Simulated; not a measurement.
Values are calculated unless marked as measured or tabulated.
All-electron atom: Fl in [Rn] 5f14 6d9.5 7s2 7p2.5 (fractional occupations, a model configuration).

Level of theory: Dirac Kohn-Sham, BLYP, spin-unpolarised, spherical densities, point nucleus; open shells fill j = l - 1/2 first (a radial shooting solver on a logarithmic mesh with Libxc functionals).

Energy parts (eV):
total: -1359574.50
kinetic: 2048381.46
electron-nucleus: -3867701.07
Hartree: 479772.81
exchange-correlation: -20027.71

Orbitals (lengths in bohr, moments of r in powers of bohr):
| orbital | occ. | eigenvalue (eV) | <r^2> |
|---|---|---|---|
| 1s1/2 | 2 | -202990.9 | 0.0001293 |
| 2s1/2 | 2 | -41643.13 | 0.001835 |
| 2p1/2 | 2 | -40319.30 | 0.001181 |
| 2p3/2 | 4 | -28209.24 | 0.002336 |
| 3s1/2 | 2 | -11193.00 | 0.01225 |
| 3p1/2 | 2 | -10615.82 | 0.01073 |
| 3p3/2 | 4 | -7675.336 | 0.01675 |
| 3d3/2 | 4 | -6889.055 | 0.01223 |
| 3d5/2 | 6 | -6403.549 | 0.01373 |
| 4s1/2 | 2 | -3225.380 | 0.05522 |
| 4p1/2 | 2 | -2955.238 | 0.05375 |
| 4p3/2 | 4 | -2112.496 | 0.07785 |
| 4d3/2 | 4 | -1728.609 | 0.07363 |
| 4d5/2 | 6 | -1596.689 | 0.08035 |
| 4f5/2 | 6 | -1093.537 | 0.06836 |
| 4f7/2 | 8 | -1054.501 | 0.07128 |
| 5s1/2 | 2 | -852.8198 | 0.2124 |
| 5p1/2 | 2 | -733.9280 | 0.2209 |
| 5p3/2 | 4 | -489.4550 | 0.3158 |
| 5d3/2 | 4 | -326.8812 | 0.3535 |
| 5d5/2 | 6 | -293.0913 | 0.3860 |
| 5f5/2 | 6 | -100.3088 | 0.5156 |
| 5f7/2 | 8 | -92.9461 | 0.5404 |
| 6s1/2 | 2 | -162.7090 | 0.8632 |
| 6p1/2 | 2 | -119.5064 | 0.9836 |
| 6p3/2 | 4 | -66.2761 | 1.521 |
| 6d3/2 | 4 | -18.8141 | 2.529 |
| 6d5/2 | 5.5 | -14.4615 | 2.952 |
| 7s1/2 | 2 | -14.7990 | 5.287 |
| 7p1/2 | 2 | -5.9567 | 8.630 |
| 7p3/2 | 0.5 | -2.0174 | 20.46 |

The highest occupied level is 7p3/2 at -2.017 eV. The density falls to 0.001 e/bohr^3 at r = 4.62 bohr. Summed over all electrons, <r^2> = 90.01 bohr^2, which gives a Langevin (diamagnetic) susceptibility term of -71.3 x 10^-6 cm^3/mol.

Cost: the calculation behind this took 0.33 s (wall time) on one thread (processor not recorded).
